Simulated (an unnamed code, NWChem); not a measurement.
## Ligand exchange: C2H7ClGe + SiH3(InH2) → C2H10GeSi + InH2Cl

Gas-phase species: C2H7ClGe `C[CH2][GeH2][Cl]`, singlet; SiH3(InH2), singlet; C2H10GeSi `C[CH2][GeH2][SiH3]`, singlet; InH2Cl `[Cl][InH2]`, singlet. The partners trade Cl for SiH3: Ge–Cl and In–SiH3 bonds give way to Ge–SiH3 and In–Cl.

Shapes, held fixed at every level: PBE0-D4/def2-TZVP. Flexible molecules stand in one conformer, not always the lowest. Programs: the unnamed code. Electronic energies: no zero-point or thermal term.

Estimate ΔE of this reaction.

The highest level, CCSD(T)/def2-TZVPP, gives ΔE = -37.3 kJ/mol; the levels span -38.6 to -35.5. The column of differences is taken from that level and isn't an error. No measured value is set beside it here. For atoms past krypton def2 sets carry core potentials with scalar relativity. Relativity is left out for Ge. Outer-core shells of Ge, In are correlated, in sets that cover them unevenly.

```
              level                    kind  ΔE (kJ/mol)  less CCSD(T)/def2-TZVPP
      HF/def2-TZVPP            Hartree–Fock        -36.7                     +0.6
  PBE-D4/def2-TZVPP                     GGA        -37.5                     -0.2
B3LYP-D4/def2-TZVPP           global hybrid        -38.6                     -1.3
 wB97M-V/def2-TZVPP  range-separated hybrid        -35.5                     +1.8
 wB97X-V/def2-TZVPP  range-separated hybrid        -37.1                     +0.2
    CCSD/def2-TZVPP   coupled cluster or CI        -36.7                     +0.6
 CCSD(T)/def2-TZVPP   coupled cluster or CI        -37.3                      0.0
```

The unnamed code was a development build.
